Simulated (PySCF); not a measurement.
An excited-state job on `CC[SiH2]B(C)B(F)F`.

Method: TDDFT wB97X-D/def2-SVPD, vertical, gas phase, core orbitals frozen in the response (PySCF 2.14.0, density-fitted response routines). Geometry: GFN2-xTB. A driver script takes a list of jobs; this job's settings line and coordinates (Å) are shown.

Command:
```bash
OMP_NUM_THREADS=1 python probes_run.py task.json out
```

Input:
```
{"job": {"kind": "uv", "xc": "wB97X-D", "basis": "def2-SVPD", "nstates": 8, "ntriplets": 3}, "charge": 0, "multiplicity": 1}
C      2.101801    -0.296431     0.448337
C      1.675493     0.813701    -0.506800
Si    -0.002139     0.443065    -1.355964
B     -1.273686    -0.060458     0.070262
C     -1.705797    -1.569205     0.186715
B     -1.792470     1.126711     1.098908
F     -2.879353     1.873361     0.906044
F     -1.113856     1.540394     2.168817
H      2.178843    -1.247174    -0.075319
H      1.377403    -0.409179     1.253469
H      3.070931    -0.075724     0.893528
H      1.596902     1.748933     0.050034
H      2.453182     0.961691    -1.256381
H      0.240481    -0.635735    -2.337799
H     -0.340023     1.631093    -2.161167
H     -1.082182    -2.272715    -0.361206
H     -2.708156    -1.639626    -0.244093
H     -1.806133    -1.926385     1.210958
```

Output:
```
coarse grid: 15432 points
cycle   1  E = -658.6820589753  dE =  6.928e-01  |g| = 6.637e-01  |ddm| = 5.718e+00
cycle   2  E = -658.6879128639  dE = -5.854e-03  |g| = 7.314e-01  |ddm| = 1.666e+00
cycle   3  E = -658.7738391462  dE = -8.593e-02  |g| = 4.782e-02  |ddm| = 5.719e-01
cycle   4  E = -658.7744166631  dE = -5.775e-04  |g| = 2.433e-02  |ddm| = 1.930e-01
cycle   5  E = -658.7745805165  dE = -1.639e-04  |g| = 4.498e-03  |ddm| = 6.314e-02
cycle   6  E = -658.7745877513  dE = -7.235e-06  |g| = 1.087e-03  |ddm| = 1.752e-02
final grid: 144896 points
cycle   7  E = -658.8599647320  dE = -1.237e-04  |g| = 5.356e-03  |ddm| = 1.876e-01
cycle   8  E = -658.8599679955  dE = -3.263e-06  |g| = 5.060e-03  |ddm| = 2.899e-02
cycle   9  E = -658.8599723382  dE = -4.343e-06  |g| = 5.785e-04  |ddm| = 4.537e-03
cycle  10  E = -658.8599724464  dE = -1.082e-07  |g| = 2.868e-04  |ddm| = 3.265e-03
cycle  11  E = -658.8599724692  dE = -2.277e-08  |g| = 6.463e-05  |ddm| = 6.048e-04
cycle  12  E = -658.8599724711  dE = -1.893e-09  |g| = 1.919e-05  |ddm| = 2.163e-04
cycle  13  E = -658.8599724713  dE = -2.649e-10  |g| = 8.250e-06  |ddm| = 8.983e-05
converged SCF energy = -658.8599724713

Static polarisability (au): isotropic 91.444, principal 87.582 87.737 99.011

Singlet excitations
state   eV       nm        f      main configurations
  1   4.0445    306.6   0.00407   H->L 0.91
  2   5.3673    231.0   0.01561   H-2->L 0.37, H-1->L 0.33, H-3->L 0.19
  3   5.8535    211.8   0.05808   H-1->L 0.57, H-2->L 0.24
  4   6.4124    193.4   0.00463   H-3->L 0.49, H-2->L 0.36, H-4->L 0.12
  5   6.6450    186.6   0.10989   H->L+1 0.88
  6   7.4344    166.8   0.00088   H-4->L 0.76, H-3->L 0.21
  7   7.7001    161.0   0.02641   H-1->L+1 0.64
  8   7.8460    158.0   0.00676   H-5->L 0.54, H->L+2 0.33

Triplet excitations (Tamm-Dancoff, eV): 3.3273 4.8244 5.3843
```

The SCF starts on a coarse grid where the log names one; the energy can jump when the final grid takes over, and dE then counts from the start density on the new grid. H and L stand for HOMO and LUMO; the number after each pair is its weight.

Problem. Give S1 in cm⁻¹ and kJ/mol.

Solution. 4.0445 eV × 8065.54 = 32621 cm⁻¹; × 96.485 = 390.2 kJ/mol.

Problem. Give the mean polarisability as a volume in Å³, and the ratio of the largest to the smallest principal value.

Solution. 91.444 au × 0.148185 = 13.55 Å³; 99.011/87.582 = 1.13.

In short: HOMO -9.75 eV, LUMO -0.50 eV; lowest singlet 4.04 eV; lowest triplet 3.33 eV (Tamm–Dancoff); mean polarisability 91.4 au.

On an Intel Xeon Platinum 8488C with one thread, shared host with 96 logical CPUs at a one-minute load of 51, this took 71 s of wall time and 1.1 GiB of memory at its peak.

One conformer stands for the species.
Labels such as C1 count atoms from 1, the log's own numbers from 0.

Note: wB97X-D ran without an empirical dispersion term, which enters the total energy and its gradient alone.
